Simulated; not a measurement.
Computed with an electronic-structure code on PBE0-D4/def2-TZVP structures; ΔE is electronic, products minus reactants. CCSD(T)/CBS adds triple-zeta CCSD(T) − MP2 to the extrapolated MP2 energy (def2 sets, frozen cores). This one scheme is used for every species. Functionals use def2-TZVPP. B3LYP here is the variant with VWN-RPA as its local correlation; programs differ in this. Each species was taken in one conformer, which may not be the lowest.

Reaction (silylene formation by 1,1-elimination): `N=C[SiH](N)N` → `N[Si]N` + `C=N`

Question: Is it downhill or uphill in electronic energy at CCSD(T)/CBS, and by how much? (Estimate.)

Answer: Computed: Uphill: ΔE = +1.26 eV.

Question: What do these levels give: PBE-D4, r2SCAN-D4, ωB97X-V, PBE, B3LYP, HF/def2-QZVPP? (Estimate.)

Answer: The calculation gave: PBE-D4 1.17, r2SCAN-D4 1.34, ωB97X-V 1.33, PBE 1.07, B3LYP 1.01, HF/def2-QZVPP 1.14 eV.

Largest T1 diagnostic among the species: 0.013.

In def2-TZVPP, CCSD(T) changes the Hartree–Fock value by +0.07 eV (the triples alone add +0.01 eV) and MP2 changes it by +0.19 eV. From PBE to PBE0 (25 % exact exchange), in def2-TZVPP and without D4, ΔE moves by +0.15 eV. The D4 term adds +0.16 eV with B3LYP and +0.09 eV with PBE0; it sums over pairs of atoms, weighted by their polarisabilities, and B3LYP, whose exchange is more repulsive, gets the larger term.

Wall-clock times of runs on species here (5 to 12 atoms): PBE0-D4/def2-TZVPP single point (3 runs), 0.8 to 3.1 s each on 2 to 4 threads; MP2/def2-QZVPP single point, 26 s on 4 threads. The processor was Arm Neoverse V1 (where recorded). Some hosts were shared, so the times are rough. The program was a development build.
